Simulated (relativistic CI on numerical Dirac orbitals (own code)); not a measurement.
## Forbidden transitions in Ds98+

These numbers are calculated, not measured: Dirac-Coulomb-Breit CI, KLI orbitals optimised for each configuration, QED by a radiative potential, unscaled Slater integrals (own radial code, finite nucleus).

CI space (outside the closed core [Ne]): 3s2, 3s 3p, 3p2, 3s 3d, 3d2, 3p 3d, 3p 4s, 3s 4s, 3d 4s, 3s 4p, 3s 4d, 3s 4f, 3s 5s, 3s 5p, 4s2, 3s 5d, 3s 5f, 3s 5g, 3s 6s, 3s 6p, 3s 6d. Levels of other configurations are missing.

| λ vac (Å) | Lower | Upper | Type | A (s⁻¹) | E lower (eV) | E upper (eV) |
| --- | --- | --- | --- | --- | --- | --- |
| 1.2530 | 3s 3d 3D_3 [13] | 3s 5g 3G_5 [74] | E2 | 1.05e+13 | 3885.3 | 13780.2 |
| 1.2565 | 3s 3d 1D_2 [14] | 3s 5g 1G_4 [75] | E2 | 9.63e+12 | 3913.8 | 13781.5 |
| 3.1411 | 3s 3d 1D_2 [14] | 3d2 1S_0 [35] | E2 | 2.04e+11 | 3913.8 | 7861.0 |
| 3.1479 | 3s 3p 3P°_0 [2] | 3p 3d 3P°_2 [15] | E2 | 5.83e+10 | 266.2 | 4204.8 |
| 3.1655 | 3s 3p 3P°_1 [3] | 3p 3d 3F°_3 [16] | E2 | 9.61e+10 | 294.8 | 4211.5 |
| 3.1679 | 3s2 1S_0 [1] | 3s 3d 1D_2 [14] | E2 | 1.21e+11 | 0.0 | 3913.8 |
| 3.1692 | 3s 3d 3D_3 [13] | 3d2 3F_4 [33] | E2 | 1.26e+11 | 3885.3 | 7797.4 |
| 3.1772 | 3s 3d 1D_2 [14] | 3d2 1D_2 [34] | E2 | 1.54e+11 | 3913.8 | 7816.1 |
| 3.6561 | 3s 3p 3P°_0 [2] | 3p 3d 3F°_2 [11] | E2 | 1.77e+10 | 266.2 | 3657.3 |
| 3.6872 | 3s 3p 3P°_1 [3] | 3p 3d 3F°_2 [11] | E2 | 2.52e+10 | 294.8 | 3657.3 |
| 4.4959 | 3s 3p 3P°_0 [2] | 3s 3p 3P°_2 [5] | E2 | 7.56e+09 | 266.2 | 3023.9 |
| 4.5429 | 3s 3p 3P°_1 [3] | 3s 3p 3P°_2 [5] | E2 | 1.11e+10 | 294.8 | 3023.9 |
| 4.5429 | 3s 3p 3P°_1 [3] | 3s 3p 3P°_2 [5] | M1 | 8.13e+10 | 294.8 | 3023.9 |

Terms are leading LS components. Brackets give the number of a level in order of energy, since labels repeat. The list gives strong lines, with weight on those to low levels. Levels whose partners in the same complex of configurations lie outside the list can be far off, and so can their lines. Rates are taken at the computed energies, electric ones in the length gauge.

At this charge energies of transitions that change n are usually good to better than 1 %, and those within a shell (Δn = 0) to a few per cent.

From the table, what is the radiative lifetime of 3s 3p 3P°_2?

The listed rates from this level add up to about 1.00e+11 s⁻¹, 99 % of its decay; with all channels τ = 9.95e-12 s.

LS names give the leading component of a level, which can be under half, so a name can repeat, a term be missing and a line seem to break the LS rules.

The calculation behind this took 3.4 s of wall time on one thread (processor not recorded).
